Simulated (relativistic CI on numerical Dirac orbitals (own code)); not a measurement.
Energy levels of Fm75+

Computed by Dirac-Coulomb-Breit CI, orbitals from a KLI potential per configuration, QED by a radiative potential, unscaled Slater integrals (own radial code, finite nucleus).

Configuration list (outside the closed core [Ne]): 3s2 3p6 3d7, 3s2 3p5 3d8, 3s2 3p4 3d9, 3s 3p6 3d8, 3p6 3d9, 3s 3p5 3d9, 3s2 3p6 3d6 4s, 3s2 3p6 3d6 4p, 3s2 3p4 3d8 4s, 3s2 3p6 3d6 4d, 3s2 3p5 3d7 4s, 3s2 3p6 3d6 4f, 3s2 3p4 3d8 4p, 3s2 3p5 3d7 4p, 3s2 3p6 3d5 4s2, 3s2 3p6 3d6 5s. Levels of other configurations are missing.

The lowest level is 3s2 3p6 3d7 4F_9/2, with 52 % of that term; Hund's rules for 3s2 3p6 3d7 give 4F with J = 9/2, in agreement.

| No. | Configuration | Term | J | E (Ry) | % | Next component (%) | Landé g |
| --- | --- | --- | --- | --- | --- | --- | --- |
| 1 | 3s2 3p6 3d7 | 4F | 9/2 | 0.000 | 52 | 41 2G | 1.189 |
| 2 | 3s2 3p6 3d7 | 2P | 3/2 | 1.496 | 49 | 30 2D | 1.187 |
| 3 | 3s2 3p6 3d7 | 2D | 5/2 | 2.397 | 53 | 21 4P | 1.188 |
| 4 | 3s2 3p6 3d7 | 4F | 7/2 | 20.829 | 80 | 19 2G | 1.149 |
| 5 | 3s2 3p6 3d7 | 4F | 9/2 | 21.407 | 41 | 38 2H | 1.104 |
| 6 | 3s2 3p6 3d7 | 4P | 3/2 | 21.990 | 38 | 33 2D | 1.038 |
| 7 | 3s2 3p6 3d7 | 4P | 5/2 | 22.258 | 53 | 26 2D | 1.349 |
| 8 | 3s2 3p6 3d7 | 2H | 11/2 | 22.263 | 100 |  | 1.068 |
| 9 | 3s2 3p6 3d7 | 2P | 1/2 | 22.311 | 52 | 48 4P | 1.607 |
| 10 | 3s2 3p6 3d7 | 2F | 7/2 | 23.243 | 64 | 33 2G | 1.038 |
| 11 | 3s2 3p6 3d7 | 2F | 5/2 | 23.636 | 56 | 32 2D | 1.020 |
| 12 | 3s2 3p6 3d7 | 2D | 3/2 | 25.787 | 89 | 7 2P | 0.807 |
| 13 | 3s2 3p6 3d7 | 4F | 5/2 | 42.355 | 71 | 26 2D | 1.063 |
| 14 | 3s2 3p6 3d7 | 4P | 3/2 | 42.895 | 37 | 36 4F | 1.121 |
| 15 | 3s2 3p6 3d7 | 2H | 9/2 | 43.192 | 55 | 38 2G | 0.992 |
| 16 | 3s2 3p6 3d7 | 2G | 7/2 | 43.473 | 48 | 35 2F | 1.012 |
| 17 | 3s2 3p6 3d7 | 4P | 1/2 | 43.477 | 52 | 48 2P | 1.688 |
| 18 | 3s2 3p6 3d7 | 2D | 5/2 | 46.359 | 63 | 24 2F | 1.151 |
| 19 | 3p5 3d8(3F) | 4G° | 11/2 | 58.767 | 85 | 15 2H° | 1.223 |
| 20 | 3p5 3d8(1D) | 2D° | 5/2 | 60.092 | 55 | 18 2F° | 1.190 |
| 21 | 3p5 3d8(1D) | 2F° | 7/2 | 60.245 | 52 | 40 4D° | 1.217 |
| 22 | 3p5 3d8(3F) | 4F° | 9/2 | 60.795 | 56 | 38 2G° | 1.203 |
| 23 | 3p5 3d8(1D) | 2P° | 1/2 | 62.232 | 56 | 28 2S° | 1.118 |
| 24 | 3p5 3d8(3F) | 2F° | 7/2 | 63.718 | 44 | 40 4D° | 1.215 |
| 25 | 3p5 3d8(1S) | 2P° | 3/2 | 63.904 | 60 | 14 4D° | 1.255 |
| 26 | 3p5 3d8(3F) | 2D° | 5/2 | 64.024 | 58 | 17 2F° | 1.157 |
| 27 | 3s2 3p6 3d7 | 2D | 3/2 | 64.617 | 48 | 30 4F | 0.796 |
| 28 | 3p5 3d8(1S) | 2P° | 3/2 | 65.072 | 45 | 28 2D° | 1.256 |
| 29 | 3p5 3d8(3F) | 4G° | 9/2 | 80.385 | 63 | 23 2G° | 1.145 |
| 30 | 3p5 3d8(3F) | 4F° | 7/2 | 81.001 | 33 | 29 4D° | 1.205 |
| 31 | 3p5 3d8(3P) | 4P° | 5/2 | 82.302 | 46 | 22 4D° | 1.297 |
| 32 | 3p5 3d8(3F) | 2D° | 3/2 | 82.362 | 44 | 39 4D° | 1.020 |
| 33 | 3p5 3d8(3F) | 4D° | 5/2 | 82.389 | 49 | 29 2F° | 1.159 |
| 34 | 3p5 3d8(1G) | 2H° | 11/2 | 82.466 | 85 | 15 4G° | 1.094 |
| 35 | 3p5 3d8(3P) | 2S° | 1/2 | 82.476 | 37 | 22 4P° | 1.442 |
| 36 | 3p5 3d8(1G) | 2G° | 7/2 | 83.018 | 48 | 36 2F° | 1.037 |
| 37 | 3p5 3d8(3P) | 2D° | 5/2 | 84.069 | 35 | 34 4D° | 1.164 |
| 38 | 3p5 3d8(1G) | 2G° | 7/2 | 84.379 | 37 | 25 4F° | 1.098 |
| 39 | 3p5 3d8(3P) | 4S° | 3/2 | 84.653 | 40 | 25 2P° | 1.448 |
| 40 | 3p5 3d8(1G) | 2G° | 9/2 | 84.711 | 65 | 19 2H° | 1.072 |
| 41 | 3p5 3d8(3P) | 2D° | 3/2 | 85.757 | 55 | 16 4P° | 0.981 |
| 42 | 3p5 3d8(1G) | 2F° | 5/2 | 86.151 | 74 | 18 2D° | 0.924 |
| 43 | 3p5 3d8(3P) | 2P° | 1/2 | 86.351 | 66 | 25 4D° | 0.641 |
| 44 | 3p5 3d8(3F) | 4D° | 3/2 | 103.494 | 29 | 27 4F° | 0.926 |
| 45 | 3p5 3d8(3F) | 2G° | 7/2 | 104.325 | 37 | 29 2F° | 0.996 |

Energies count from the lowest computed level; ° marks odd parity. Percentages are summed over parent terms; the parents shown are those of the largest component, closed shells are left out there.

The mean weight of the leading LS term, summed over parents, in these 45 levels is 55 %, and that of the leading jj configuration (from the same eigenvectors) 100 %, so jj coupling describes them better and the LS labels are nominal.

At this charge energies of transitions that change n are usually good to better than 1 %, and those within a shell (Δn = 0) to a few per cent.

LS names give the leading component of a level, which can be under half, so a name can repeat, a term be missing and a line seem to break the LS rules.

Cost: the run behind this took 1.5 s of wall time on one thread (processor not recorded).
